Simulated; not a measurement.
Compare A (`[SiH3][SiH]1CO[SiH2]1`) with its isomer B (`[SiH3][SiH]1OC[SiH2]1`).

Calculated with an electronic-structure code (gas phase, PBE0-D4/def2-TZVP geometries, no zero-point term in ΔE). CBS: MP2 limit from def2 TZ/QZ plus the TZ coupled-cluster correction, frozen cores. Functionals use def2-TZVPP.

A:

```xyz
13

Si    1.799   -1.312   -0.503
Si    0.232    0.411   -0.649
C    -1.606   -0.127   -0.363
O    -1.887    0.494    0.909
Si   -0.543    1.409    1.302
H     3.174   -0.752   -0.395
H     1.513   -2.125    0.709
H     1.740   -2.199   -1.697
H     0.452    1.242   -1.867
H    -2.292    0.257   -1.125
H    -1.761   -1.206   -0.281
H    -0.833    2.870    1.330
H     0.013    1.038    2.632
```

B:

```xyz
13

Si   -1.267   -1.816    1.080
Si    0.354   -0.786   -0.261
O     1.392    0.209    0.608
C     1.251    1.538    0.061
Si   -0.079    1.248   -1.303
H    -2.192   -2.586    0.203
H    -2.051   -0.788    1.816
H    -0.656   -2.750    2.065
H     1.097   -1.834   -1.022
H     2.217    1.878   -0.326
H     0.941    2.229    0.850
H     0.368    1.515   -2.697
H    -1.375    1.941   -1.073
```

Problem. Which isomer does CCSD(T)/CBS put lower? Give the gap. (An estimate is asked.)

Solution. The calculation gave: A, by 1.7 kcal/mol.

Problem. Give E(B) − E(A) in kcal/mol with MP2/def2-TZVPP, ωB97M-V, CCSD(T)/def2-TZVPP, CCSD/def2-TZVPP, HF/def2-TZVPP, PBE-D4, PBE0-D4. (Estimate.)

Solution. The program gave: MP2/def2-TZVPP 2.0, ωB97M-V 1.6, CCSD(T)/def2-TZVPP 1.7, CCSD/def2-TZVPP 1.7, HF/def2-TZVPP 1.4, PBE-D4 1.4, PBE0-D4 1.6. None reverses the order clearly.

Largest T1 diagnostic: 0.014.

Wall-clock times of runs on species here (13 atoms): PBE-D4/def2-TZVPP single point (2 runs), 3.5 to 3.7 s each; PBE0-D4/def2-TZVPP single point (2 runs), 4.6 to 4.8 s each; B97M-V/def2-TZVPP single point, 6.5 s; PBE0-D4/def2-TZVP relaxation (2 runs), 47 to 49 s each; PBE0-D4/def2-TZVP vibrational analysis, 2.5 min; CCSD(T)/def2-TZVPP single point (2 runs), 4.2 to 4.7 min each. They ran on 4 threads of Arm Neoverse V1 (where recorded). Some hosts were shared, so the times are rough. The program was a development build.
